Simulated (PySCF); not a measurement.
PySCF job for GaClBr₂, SMILES [Br][Ga]([Br])[Cl], B3LYP/def2-TZVP. Geometry: PBE0-D3(BJ)/def2-SVP. The structure was generated by enumeration; whether it is a known compound was not checked.

```python
import numpy as np
from pyscf import gto, scf, dft, lo
from pyscf.data import radii
from pyscf.prop.polarizability import rks as pol

mol = gto.M(
    atom='''
    Ga    0.00000000    0.00000000    0.35457827
    Cl    0.00000000    0.00000000    2.48134793
    Br    0.00000000    1.96692702   -0.75964059
    Br    0.00000000   -1.96692702   -0.75964059
    ''',
    basis='def2-TZVP',
    charge=0,
    spin=0,
    symmetry=True,
    max_memory=1600,
    verbose=4,
)
mf = dft.RKS(mol, xc='b3lyp').density_fit(auxbasis='def2-universal-jkfit')
mf.grids.level = 3
mf.conv_tol = 1e-10
mf.max_cycle = 100
mf.kernel()
mf.analyze()

# [left out here: the lines that compute and print the populations, bond orders and multipoles]
```

Log of the run:

```
[...]
MO #87 (A1 #36), energy= 0.451452321899627 occ= 0
MO #88 (B2 #26), energy= 0.453696565445989 occ= 0
MO #89 (B1 #17), energy= 0.457595120478784 occ= 0
MO #90 (A1 #37), energy= 0.515412171562147 occ= 0
MO #91 (B2 #27), energy= 0.537704775208152 occ= 0
MO #92 (A2 #11), energy= 0.544203980678489 occ= 0
MO #93 (B1 #18), energy= 0.556517151978587 occ= 0
MO #94 (A1 #38), energy= 0.584135469461959 occ= 0
MO #95 (A1 #39), energy= 0.683752029197837 occ= 0
MO #96 (B2 #28), energy= 0.713073782919075 occ= 0
MO #97 (A2 #12), energy= 0.757980311916476 occ= 0
MO #98 (B1 #19), energy= 0.787065355821255 occ= 0
MO #99 (A1 #40), energy= 0.816223211233499 occ= 0
MO #100 (B2 #29), energy= 0.865235125527931 occ= 0
MO #101 (A1 #41), energy= 0.879134586945888 occ= 0
MO #102 (B2 #30), energy= 0.894111948432389 occ= 0
MO #103 (A1 #42), energy= 0.914088042655465 occ= 0
MO #104 (B2 #31), energy= 0.949922654382874 occ= 0
MO #105 (A1 #43), energy= 0.96711814899777 occ= 0
MO #106 (B1 #20), energy= 0.993025219296811 occ= 0
MO #107 (A2 #13), energy= 1.00914899531184 occ= 0
MO #108 (A1 #44), energy= 1.01706812211172 occ= 0
MO #109 (B1 #21), energy= 1.06259872991851 occ= 0
MO #110 (B2 #32), energy= 1.07170443436249 occ= 0
MO #111 (A1 #45), energy= 1.0976976952403 occ= 0
MO #112 (A2 #14), energy= 1.32681070045296 occ= 0
MO #113 (B1 #22), energy= 1.33158081672937 occ= 0
MO #114 (B2 #33), energy= 1.34024926390359 occ= 0
MO #115 (A1 #46), energy= 1.34362632959849 occ= 0
MO #116 (B1 #23), energy= 1.3848648926855 occ= 0
MO #117 (A2 #15), energy= 1.39310589952143 occ= 0
MO #118 (B2 #34), energy= 1.44376508385536 occ= 0
MO #119 (A1 #47), energy= 1.4509243125244 occ= 0
MO #120 (B2 #35), energy= 1.45422852378846 occ= 0
MO #121 (B2 #36), energy= 1.50389473268834 occ= 0
MO #122 (A2 #16), energy= 1.50395234930895 occ= 0
MO #123 (B1 #24), energy= 1.50719295635586 occ= 0
MO #124 (A1 #48), energy= 1.51010405187829 occ= 0
MO #125 (A2 #17), energy= 1.52189380989756 occ= 0
MO #126 (A1 #49), energy= 1.54135762870877 occ= 0
MO #127 (A1 #50), energy= 1.57150257011822 occ= 0
MO #128 (B2 #37), energy= 1.57855952792062 occ= 0
MO #129 (A2 #18), energy= 1.58187879843549 occ= 0
MO #130 (B1 #25), energy= 1.58833829864429 occ= 0
MO #131 (A1 #51), energy= 1.61168636668164 occ= 0
MO #132 (B2 #38), energy= 1.61404339567125 occ= 0
MO #133 (B1 #26), energy= 1.61495496484201 occ= 0
MO #134 (A1 #52), energy= 1.64320456007675 occ= 0
MO #135 (B2 #39), energy= 1.65873821505605 occ= 0
MO #136 (A1 #53), energy= 1.75703457161868 occ= 0
MO #137 (A2 #19), energy= 1.75845539358519 occ= 0
MO #138 (B1 #27), energy= 1.77552421408483 occ= 0
MO #139 (A2 #20), energy= 1.83378876865262 occ= 0
MO #140 (B2 #40), energy= 1.83560228640525 occ= 0
MO #141 (B1 #28), energy= 1.8388939613808 occ= 0
MO #142 (A1 #54), energy= 1.83985194184149 occ= 0
MO #143 (A1 #55), energy= 1.86509333308579 occ= 0
MO #144 (A1 #56), energy= 1.91381817904719 occ= 0
MO #145 (B2 #41), energy= 2.00169615072207 occ= 0
MO #146 (B2 #42), energy= 2.07160603238202 occ= 0
MO #147 (B1 #29), energy= 2.07249689808925 occ= 0
MO #148 (B2 #43), energy= 2.08786877947261 occ= 0
MO #149 (A2 #21), energy= 2.1334615015295 occ= 0
MO #150 (A1 #57), energy= 2.16078195049608 occ= 0
MO #151 (A1 #58), energy= 2.16345235106772 occ= 0
MO #152 (B1 #30), energy= 2.18425494507881 occ= 0
MO #153 (B2 #44), energy= 2.22478264262895 occ= 0
MO #154 (B1 #31), energy= 2.23738505480795 occ= 0
MO #155 (A1 #59), energy= 2.28178902366452 occ= 0
MO #156 (A2 #22), energy= 2.30999777086872 occ= 0
MO #157 (A1 #60), energy= 2.39108147296226 occ= 0
MO #158 (B2 #45), energy= 2.39500587949839 occ= 0
MO #159 (B1 #32), energy= 2.45940111493455 occ= 0
MO #160 (B2 #46), energy= 2.58872389577854 occ= 0
MO #161 (A1 #61), energy= 2.7785050742102 occ= 0
MO #162 (B1 #33), energy= 3.19952126616821 occ= 0
MO #163 (B2 #47), energy= 3.82228137250372 occ= 0
MO #164 (A1 #62), energy= 3.9174466914633 occ= 0
MO #165 (A2 #23), energy= 3.96603114439079 occ= 0
MO #166 (B1 #34), energy= 3.97099875525401 occ= 0
MO #167 (B2 #48), energy= 3.98426092153091 occ= 0
MO #168 (A1 #63), energy= 3.98622681065446 occ= 0
MO #169 (B1 #35), energy= 4.0430121870411 occ= 0
MO #170 (A2 #24), energy= 4.0666827711631 occ= 0
MO #171 (B2 #49), energy= 4.13398443605432 occ= 0
MO #172 (A1 #64), energy= 4.14101439728442 occ= 0
MO #173 (A1 #65), energy= 4.33184551138382 occ= 0
MO #174 (B2 #50), energy= 4.44668324444313 occ= 0
MO #175 (A1 #66), energy= 5.22142016317401 occ= 0
MO #176 (B2 #51), energy= 7.35298584709283 occ= 0
MO #177 (A1 #67), energy= 7.44662581858348 occ= 0
MO #178 (B1 #36), energy= 10.6857974846465 occ= 0
MO #179 (B2 #52), energy= 10.7057630447961 occ= 0
MO #180 (A1 #68), energy= 11.0055814971711 occ= 0
MO #181 (A1 #69), energy= 24.8339145569061 occ= 0
 ** Mulliken pop on meta-lowdin orthogonal AOs  **
 ** Mulliken pop  **
pop of  0 Ga 1s           1.99997
pop of  0 Ga 2s           1.99962
pop of  0 Ga 3s           1.99653
pop of  0 Ga 4s           0.91787
pop of  0 Ga 5s           0.01566
pop of  0 Ga 6s           0.00108
pop of  0 Ga 2px          1.99996
pop of  0 Ga 2py          1.99996
pop of  0 Ga 2pz          1.99996
pop of  0 Ga 3px          1.99985
pop of  0 Ga 3py          1.99983
pop of  0 Ga 3pz          1.99983
pop of  0 Ga 4px          0.34581
pop of  0 Ga 4py          0.50963
pop of  0 Ga 4pz          0.51140
pop of  0 Ga 5px          0.00320
pop of  0 Ga 5py          0.01849
pop of  0 Ga 5pz          0.01802
pop of  0 Ga 6px          0.00023
pop of  0 Ga 6py          0.00053
pop of  0 Ga 6pz          0.00043
pop of  0 Ga 3dxy         1.99923
pop of  0 Ga 3dyz         1.99859
pop of  0 Ga 3dz^2        1.99823
pop of  0 Ga 3dxz         1.99924
pop of  0 Ga 3dx2-y2      1.99829
pop of  0 Ga 4dxy         0.00289
pop of  0 Ga 4dyz         0.00394
pop of  0 Ga 4dz^2        0.00301
pop of  0 Ga 4dxz         0.00299
pop of  0 Ga 4dx2-y2      0.00175
pop of  0 Ga 5dxy         0.00231
pop of  0 Ga 5dyz         0.00113
pop of  0 Ga 5dz^2        0.00088
pop of  0 Ga 5dxz         0.00224
pop of  0 Ga 5dx2-y2      0.00088
pop of  0 Ga 6dxy         0.00020
pop of  0 Ga 6dyz         0.00103
pop of  0 Ga 6dz^2        0.00082
pop of  0 Ga 6dxz         0.00023
pop of  0 Ga 6dx2-y2      0.00045
pop of  0 Ga 4f-3         0.00085
pop of  0 Ga 4f-2         0.00043
pop of  0 Ga 4f-1         0.00156
pop of  0 Ga 4f+0         0.00197
pop of  0 Ga 4f+1         0.00075
pop of  0 Ga 4f+2         0.00161
pop of  0 Ga 4f+3         0.00092
pop of  1 Cl 1s           1.99999
pop of  1 Cl 2s           1.99969
pop of  1 Cl 3s           1.84533
pop of  1 Cl 4s           0.00141
pop of  1 Cl 5s           0.00018
pop of  1 Cl 2px          1.99992
pop of  1 Cl 2py          1.99992
pop of  1 Cl 2pz          1.99990
pop of  1 Cl 3px          1.88069
pop of  1 Cl 3py          1.92843
pop of  1 Cl 3pz          1.56897
pop of  1 Cl 4px          0.00049
pop of  1 Cl 4py          0.00119
pop of  1 Cl 4pz          0.00133
pop of  1 Cl 5px          0.00008
pop of  1 Cl 5py          0.00009
pop of  1 Cl 5pz          0.00026
pop of  1 Cl 6px          0.00006
pop of  1 Cl 6py          0.00013
pop of  1 Cl 6pz          0.00004
pop of  1 Cl 3dxy         0.00003
pop of  1 Cl 3dyz         0.00258
pop of  1 Cl 3dz^2        0.00890
pop of  1 Cl 3dxz         0.00311
pop of  1 Cl 3dx2-y2      0.00005
pop of  1 Cl 4dxy         0.00001
pop of  1 Cl 4dyz         0.00016
pop of  1 Cl 4dz^2        0.00046
pop of  1 Cl 4dxz         0.00019
pop of  1 Cl 4dx2-y2      0.00001
pop of  1 Cl 4f-3         0.00000
pop of  1 Cl 4f-2         0.00000
pop of  1 Cl 4f-1         0.00021
pop of  1 Cl 4f+0         0.00063
pop of  1 Cl 4f+1         0.00023
pop of  1 Cl 4f+2         0.00001
pop of  1 Cl 4f+3         0.00000
pop of  2 Br 1s           1.99997
pop of  2 Br 2s           1.99928
pop of  2 Br 3s           1.99883
pop of  2 Br 4s           1.89154
pop of  2 Br 5s           0.00167
pop of  2 Br 6s           0.00178
pop of  2 Br 2px          1.99998
pop of  2 Br 2py          1.99998
pop of  2 Br 2pz          1.99998
pop of  2 Br 3px          1.99976
pop of  2 Br 3py          1.99970
pop of  2 Br 3pz          1.99975
pop of  2 Br 4px          1.87338
pop of  2 Br 4py          1.59030
pop of  2 Br 4pz          1.81941
pop of  2 Br 5px          0.00060
pop of  2 Br 5py          0.00172
pop of  2 Br 5pz          0.00136
pop of  2 Br 6px          0.00017
pop of  2 Br 6py          0.00033
pop of  2 Br 6pz          0.00028
pop of  2 Br 3dxy         1.99992
pop of  2 Br 3dyz         1.99992
pop of  2 Br 3dz^2        1.99993
pop of  2 Br 3dxz         1.99993
pop of  2 Br 3dx2-y2      1.99992
pop of  2 Br 4dxy         0.00223
pop of  2 Br 4dyz         0.00530
pop of  2 Br 4dz^2        0.00146
pop of  2 Br 4dxz         0.00076
pop of  2 Br 4dx2-y2      0.00373
pop of  2 Br 5dxy         0.00017
pop of  2 Br 5dyz         0.00037
pop of  2 Br 5dz^2        0.00014
pop of  2 Br 5dxz         0.00007
pop of  2 Br 5dx2-y2      0.00026
pop of  2 Br 6dxy         0.00000
pop of  2 Br 6dyz         0.00002
pop of  2 Br 6dz^2        0.00001
pop of  2 Br 6dxz         0.00000
pop of  2 Br 6dx2-y2      0.00002
pop of  2 Br 4f-3         0.00025
pop of  2 Br 4f-2         0.00017
pop of  2 Br 4f-1         0.00029
pop of  2 Br 4f+0         0.00021
pop of  2 Br 4f+1         0.00000
pop of  2 Br 4f+2         0.00048
pop of  2 Br 4f+3         0.00018
pop of  3 Br 1s           1.99997
pop of  3 Br 2s           1.99928
pop of  3 Br 3s           1.99883
pop of  3 Br 4s           1.89154
pop of  3 Br 5s           0.00167
pop of  3 Br 6s           0.00178
pop of  3 Br 2px          1.99998
pop of  3 Br 2py          1.99998
pop of  3 Br 2pz          1.99998
pop of  3 Br 3px          1.99976
pop of  3 Br 3py          1.99970
pop of  3 Br 3pz          1.99975
pop of  3 Br 4px          1.87338
pop of  3 Br 4py          1.59030
pop of  3 Br 4pz          1.81941
pop of  3 Br 5px          0.00060
pop of  3 Br 5py          0.00172
pop of  3 Br 5pz          0.00136
pop of  3 Br 6px          0.00017
pop of  3 Br 6py          0.00033
pop of  3 Br 6pz          0.00028
pop of  3 Br 3dxy         1.99992
pop of  3 Br 3dyz         1.99992
pop of  3 Br 3dz^2        1.99993
pop of  3 Br 3dxz         1.99993
pop of  3 Br 3dx2-y2      1.99992
pop of  3 Br 4dxy         0.00223
pop of  3 Br 4dyz         0.00530
pop of  3 Br 4dz^2        0.00146
pop of  3 Br 4dxz         0.00076
pop of  3 Br 4dx2-y2      0.00373
pop of  3 Br 5dxy         0.00017
pop of  3 Br 5dyz         0.00037
pop of  3 Br 5dz^2        0.00014
pop of  3 Br 5dxz         0.00007
pop of  3 Br 5dx2-y2      0.00026
pop of  3 Br 6dxy         0.00000
pop of  3 Br 6dyz         0.00002
pop of  3 Br 6dz^2        0.00001
pop of  3 Br 6dxz         0.00000
pop of  3 Br 6dx2-y2      0.00002
pop of  3 Br 4f-3         0.00025
pop of  3 Br 4f-2         0.00017
pop of  3 Br 4f-1         0.00029
pop of  3 Br 4f+0         0.00021
pop of  3 Br 4f+1         0.00000
pop of  3 Br 4f+2         0.00048
pop of  3 Br 4f+3         0.00018
 [note: PySCF takes these on meta-Lowdin orbitals]
 ** Mulliken atomic charges  **
charge of    0Ga =      0.63569
charge of    1Cl =     -0.24464
charge of    2Br =     -0.19552
charge of    3Br =     -0.19552
Dipole moment(X, Y, Z, Debye):  0.00000, -0.00000, -0.34467
Mulliken charges [ 0.5788 -0.2101 -0.1844 -0.1844] spin [0. 0. 0. 0.]
lowdin charges [-0.6858  0.2224  0.2317  0.2317] spin [0. 0. 0. 0.]
meta_lowdin charges [ 0.6357 -0.2446 -0.1955 -0.1955] spin [0. 0. 0. 0.]
IAO charges [ 0.6574 -0.2713 -0.193  -0.193 ] spin [0. 0. 0. 0.]
bond order Ga1-Cl2: Mayer 1.154, Wiberg (Lowdin) 1.878
bond order Ga1-Br3: Mayer 1.152, Wiberg (Lowdin) 1.894
bond order Ga1-Br4: Mayer 1.152, Wiberg (Lowdin) 1.894
dipole / D [ 0.     -0.     -0.3447] traceless quadrupole (Buckingham) / D A [[ 4.6107  0.      0.    ]
 [ 0.     -1.0564  0.    ]
 [ 0.      0.     -3.5543]]
ESP charges [ 0.4529 -0.1752 -0.1389 -0.1389]
Isotropic polarizability 78.3364852833
Polarizability anisotropy 38.4008639194
```

The run converged.
